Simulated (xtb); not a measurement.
HAs (SMILES [AsH]), triplet, from a rough starting geometry.

The xtb input:
```
$ xtb mol.xyz --gfn 2 --uhf 2 --opt vtight --json

# file mol.xyz
2

As     0.02011883    -0.03903167    -0.73637145
H     -0.03224648     0.05708770     0.77272294
```

Predict the total energy at the end of the optimisation from GFN2-xTB in xtb.

-75.6976 eV

Give the dipole moment at the level GFN2-xTB.

0.32 D
